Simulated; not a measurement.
A basis-limit estimate, worked out

The pair of F⁻ (SMILES [F-], atom 1) and CS$_{2}$ (SMILES S=C=S, atoms 2–4), both closed shells, in one local arrangement (a lower one may exist), relaxed at PBE0-D4/def2-TZVPD:

```
4
angstrom
F -0.0104 -0.0721 -1.3695
S 0.1984 -1.4672 0.7587
C 0.0001 0.0004 0.0074
S -0.1880 1.5389 0.6034
```

Both fragments are computed in the basis of the whole pair.

Program: an electronic-structure code. Basis: def2-TZVPPD and def2-QZVPPD. Cores are frozen in the correlated methods.

Energies in eV:

| quantity | pair | first fragment | second fragment |
| --- | --- | --- | --- |
| Hartree–Fock, triple zeta (X = 3) | -25374.24648 | -2706.33288 | -22663.88106 |
| Hartree–Fock, quadruple zeta (X = 4) | -25374.96960 | -2706.42220 | -22664.49358 |
| MP2 correlation, X = 3 | -20.73635 | -7.89633 | -14.05744 |
| MP2 correlation, X = 4 | -22.43650 | -8.53517 | -15.01702 |
| CCSD(T) correlation, X = 3 | -22.36344 | -8.00313 | -15.41707 |

(1) Work out the interaction energy at the basis limit: extrapolate Hartree–Fock as E(X) = E∞ + A exp(−7.88 √X) and the MP2 correlation as E(X) = E∞ + B X^−2.97 (the exponents that Neese and Valeev fitted for def2-TZVPP and QZVPP, reused here for the diffuse sets), then add CCSD(T) − MP2 in triple zeta.

No T1 diagnostic of these runs exceeds 0.029. The restricted Hartree–Fock reference is unstable towards an unrestricted one at one or more of these structures.

Answers

(1) Each step is linear, so take the differences first (pair − first fragment − second fragment): Hartree–Fock -4.03254 (X = 3) and -4.05382 (X = 4); MP2 correlation 1.21742 and 1.11569; CCSD(T) correlation 1.05676.
Two points give E∞ = E(4) + w [E(4) − E(3)], with w = 1/(exp(7.88 (2 − √3)) − 1) = 0.1377 for Hartree–Fock and w = 1/((4/3)^2.97 − 1) = 0.7407 for the correlation.
Hartree–Fock: -4.05382 + 0.1377 × (-0.02128) = -4.0568 eV.
MP2 correlation: 1.11569 + 0.7407 × (-0.10173) = 1.0403 eV.
CCSD(T) − MP2: 1.05676 − 1.21742 = -0.1607 eV.
Sum: -4.0568 + 1.0403 + (-0.1607) = -3.1772 eV, or -73.27 kcal/mol. Plain CCSD(T) in triple zeta gives -2.9758 eV, so the larger basis shifts the result by -0.2014 eV.

For scale, one of the runs: CCSD(T)/def2-TZVPPD, 179 basis functions, launched by `dft run in.yaml --threads 2 --pin off --events-out ev --progress --plain --max-ram 5222MiB`. Hardware: 2 CPU threads of an Intel Xeon Platinum 8259CL, shared host. Wall time 24 s; peak host memory 1.2 GiB.
